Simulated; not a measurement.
Problem. These are the eigenvalues of the occupied orbitals of an atom or ion with whole-number occupations (eV). All-electron calculation, Dirac Kohn-Sham, BLYP, spin-unpolarised, spherical densities, point nucleus. Program: a radial shooting solver on a logarithmic mesh with Libxc functionals.

orbital  eigenvalue
1s1/2     -132018.6
2s1/2     -25159.79
2p1/2     -24290.35
2p3/2     -19286.52
3s1/2     -6453.828
3p1/2     -6060.681
3p3/2     -4891.529
3d3/2     -4286.450
3d5/2     -4057.067
4s1/2     -1691.379
4p1/2     -1511.923
4p3/2     -1199.016
4d3/2     -918.8499
4d5/2     -862.5113
4f5/2     -493.4076
4f7/2     -478.0821
5s1/2     -381.3098
5p1/2     -309.0161
5p3/2     -230.3388
5d3/2     -125.5718
5d5/2     -113.9261
6s1/2      -53.1976
6p1/2      -32.3275
6p3/2      -20.4859
7s1/2       -3.9156
5f5/2       -2.9125
5f7/2       -1.5346

Which element is it, and in what charge state? The configuration may be excited. Open shells, if any, fill j = l - 1/2 first.

Solution. Z = 97, berkelium, charge 0: Bk in [Hg] 5f10 6p5 7s2. The list shows which subshells hold electrons but not how many an open one holds; the 1s level, -4851.6 hartree, gives Z - s = 98.5 by -(Z - s)^2/2, which with screening and relativity narrows Z to a few neighbours, and the depths of the outer levels then fix element, charge and occupations together.

Cost: the calculation behind this took 0.4 s of wall time on one thread (processor not recorded).
